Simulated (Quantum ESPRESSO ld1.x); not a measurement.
Results of a calculation; reference values are marked as such.
The aim is the polonium ion Po+ in [Hg] 6p3. What will ld1.x (Quantum ESPRESSO 7.5) do with this input?

```
 &input
    zed=84.0,
    iswitch=0,
    rel=1,
    lsd=1,
    dft='PW',
    config='[Hg] 6p3',
    prefix='ld1',
    max_out_wfc=37,
    file_charge='ld1.rho',
 /
```

Answer. Refused. The program stops in ld1_readin with "wrong iswitch": iswitch takes 1 to 4.

Output (excerpt):

```
     Program LD1 v.7.5 starts

 %%%%%%%%%%%%%%%%%%%%%%%%%%%%%%%%%%%%%%%%%%%%%%%%%%%%%%%%%%%%%%%%%%%%%%%%%%%%%%
     Error in routine ld1_readin (1):
     wrong iswitch
 %%%%%%%%%%%%%%%%%%%%%%%%%%%%%%%%%%%%%%%%%%%%%%%%%%%%%%%%%%%%%%%%%%%%%%%%%%%%%%

     stopping ...
```

Run on one thread of a shared host, so times are rough (Intel(R) Xeon(R) Processor @ 2.60GHz): 0.27 s of CPU time, 0.85 s wall.
